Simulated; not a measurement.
C2H7BSe (`CB[Se]C`). Total charge 0; spin multiplicity 1.

```xyz
11

C     1.263    1.202    1.308
B     0.172    0.363    0.577
Se    0.503   -0.362   -1.153
C    -1.172   -1.280   -1.542
H     0.865    2.196    1.544
H     1.491    0.742    2.277
H     2.199    1.329    0.761
H    -0.900    0.146    1.066
H    -1.847   -1.145   -0.699
H    -1.607   -0.854   -2.444
H    -0.968   -2.337   -1.696
```

Task: List the harmonic frequencies (cm⁻¹, unscaled) at PBE0-D4/def2-TZVP. (Best estimate.)

Result: Computed: 67, 133, 160, 165, 310, 606, 630, 678, 836, 876, 920, 930, 1031, 1137, 1306, 1324, 1449, 1452, 1459, 1470, 2606, 3031, 3080, 3088, 3128, 3178, 3189.

Task: Is this a minimum?

Result: Yes, all 27 modes are real.

Task: Give the ideal-gas thermochemistry at 298.15 K and 1 bar (rigid rotor, harmonic oscillator; point group Cs, symmetry number 1).

Result: Zero-point energy 228.7 kJ/mol; H(298) − E = 248.8 kJ/mol; entropy 342.0 J/(mol·K), of which translation 168.7, rotation 108.3, vibration 65.0; G(298) − E = 146.8 kJ/mol. Modes under 100 cm⁻¹ are hindered rotations or soft bends, so the harmonic entropy is rough.

Wall-clock times of runs on this molecule (11 atoms): PBE0-D4/def2-TZVP relaxation, 50 s; PBE0-D4/def2-TZVP vibrational analysis, 2 min. They ran on 4 threads of Intel Xeon Platinum 8375C. The hosts were shared, and the program was a development build.
